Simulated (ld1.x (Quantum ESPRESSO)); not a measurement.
Cutoff test, protactinium, PAW

Pa, PAW, made with ld1.x (Quantum ESPRESSO) 7.5 (PBE, scalar-relativistic). Core [Xe] 4f14, reference 5d10 5f2 6s2 6p6 6d1 7s1 7p1. Waves: 6s (bound): rcut 1.90, rcutus 1.95 bohr; 7s (bound): rcut 1.90, rcutus 1.95 bohr; 6p (bound): rcut 2.40, rcutus 2.70 bohr; 7p (bound): rcut 2.40, rcutus 2.70 bohr; 5d (bound): rcut 1.20, rcutus 1.25 bohr; 6d (bound): rcut 1.20, rcutus 1.25 bohr; 5f (bound): rcut 1.90, rcutus 2.30 bohr; 5f channel at 0.7 Ry: rcut 1.90, rcutus 2.30 bohr. Local part: all-electron potential smoothed inside 2.50 bohr (lloc = -1). Core correction: Bessel-smoothed model core inside 0.70 bohr. Augmentation charge: PSQ, inside the norm-conserving radii.

The pseudo-atom Hamiltonian at the reference potential is diagonalised in spherical Bessel functions j_l(qr) that vanish at 20 bohr, with q² up to the cutoff. All-electron valence levels (Ry): 6s -3.4569, 7s -0.3656, 6p -1.7450, 7p -0.1316, 5d -6.9413, 6d -0.2493, 5f -0.2691.

How do the lowest levels (Ry) of each channel move with the cutoff, and are there ghosts?

```json
{"cutoff (Ry)": "8", "s #1": "-3.4378", "s #2": "-0.3651", "p #1": "-1.7363", "p #2": "-0.1238", "d #1": "-1.5234", "d #2": "-0.0147", "d #3": "0.0770", "f #1": "0.0616", "f #2": "0.1083", "Σ f·Δε (mRy)": "55175.6"}
{"cutoff (Ry)": "21", "s #1": "-3.4568", "s #2": "-0.3656", "p #1": "-1.7450", "p #2": "-0.1315", "d #1": "-5.0715", "d #2": "-0.0862", "d #3": "0.0415", "f #1": "-0.2637", "f #2": "0.0696", "Σ f·Δε (mRy)": "18874.4"}
{"cutoff (Ry)": "45", "s #1": "-3.4569", "s #2": "-0.3657", "p #1": "-1.7451", "p #2": "-0.1315", "d #1": "-6.7721", "d #2": "-0.1614", "d #3": "0.0284", "f #1": "-0.2691", "f #2": "0.0695", "Σ f·Δε (mRy)": "1781.7"}
{"cutoff (Ry)": "70", "s #1": "-3.4569", "s #2": "-0.3657", "p #1": "-1.7451", "p #2": "-0.1316", "d #1": "-6.9380", "d #2": "-0.2268", "d #3": "0.0218", "f #1": "-0.2691", "f #2": "0.0695", "Σ f·Δε (mRy)": "57.2"}
{"cutoff (Ry)": "120", "s #1": "-3.4569", "s #2": "-0.3657", "p #1": "-1.7451", "p #2": "-0.1316", "d #1": "-6.9411", "d #2": "-0.2491", "d #3": "0.0200", "f #1": "-0.2691", "f #2": "0.0695", "Σ f·Δε (mRy)": "3.7"}
{"cutoff (Ry)": "230", "s #1": "-3.4569", "s #2": "-0.3657", "p #1": "-1.7451", "p #2": "-0.1316", "d #1": "-6.9414", "d #2": "-0.2494", "d #3": "0.0199", "f #1": "-0.2691", "f #2": "0.0695", "Σ f·Δε (mRy)": "0.4"}
{"cutoff (Ry)": "400", "s #1": "-3.4569", "s #2": "-0.3657", "p #1": "-1.7451", "p #2": "-0.1316", "d #1": "-6.9415", "d #2": "-0.2494", "d #3": "0.0199", "f #1": "-0.2691", "f #2": "0.0695", "Σ f·Δε (mRy)": "0.0"}
```

Result: no extra level below or beside the all-electron valence levels (s, p, d, f tested); 10 mRy is reached at 110 Ry and 1 mRy at 180 Ry.

Cost: the run behind this needed 6.9 s of wall time on one thread (processor not recorded).
